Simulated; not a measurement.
`BOC[SiH3]` + `ClCI` → `[SiH3]C(Cl)I` + `BOC`  (formal exchange of groups at the Si–C bond)

Calculated with an electronic-structure code (gas phase, PBE0-D4/def2-TZVP geometries, no zero-point term in ΔE). CBS: MP2 limit from def2 TZ/QZ plus the TZ coupled-cluster correction, frozen cores. DFT in def2-TZVPP. def2 core potentials past Kr. For I outer-core shells are correlated without core-valence functions, which leaves a few kJ/mol of doubt a bond. One conformer a species, not always the lowest.

```
          level  ΔE (eV)
        ωB97M-V    -0.14
CCSD/def2-TZVPP    -0.15
```

Q: What does CCSD(T)/CBS give? (Estimate.)

A: Computed: -0.19 eV. The listed levels differ from it by 0.05, 0.04 eV.

Largest T1 diagnostic among the species: 0.014.

Leaving LDA and LC-ωPBE aside and taking each functional with its dispersion term where it has one, the values, not all of them listed here, spread over 0.05 eV, from PBE-QIDH to CAM-B3LYP-D4. LDA lies −0.04 eV from PBE without D4. The D4 term adds −0.05 eV with B3LYP and −0.03 eV with PBE0; it sums over pairs of atoms, weighted by their polarisabilities, and B3LYP, whose exchange is more repulsive, gets the larger term. In def2-TZVPP, CCSD(T) changes the Hartree–Fock value by −0.08 eV (the triples alone add −0.02 eV) and MP2 changes it by −0.13 eV.

B3LYP here is the variant with VWN-RPA as its local correlation; programs differ in this.

CCSD(T)/CBS has its own doubt, a few kJ/mol and more with outer-core shells, so smaller differences from it don't rank the levels.

Wall times of runs on species here (5 to 11 atoms): PBE0-D4/def2-TZVPP single point (4 runs), 1 to 3.6 s each; B3LYP-D4/def2-TZVPP single point (4 runs), 1.2 to 6 s each; wB97M-V/def2-TZVPP single point (4 runs), 3.2 to 14 s each; PBE0-D4/def2-TZVP vibrational analysis (4 runs), 19 s to 3.9 min each. They ran on 2 to 4 threads of Arm Neoverse V1 (where recorded). Some hosts were shared, so the times are rough. The program was a development build.
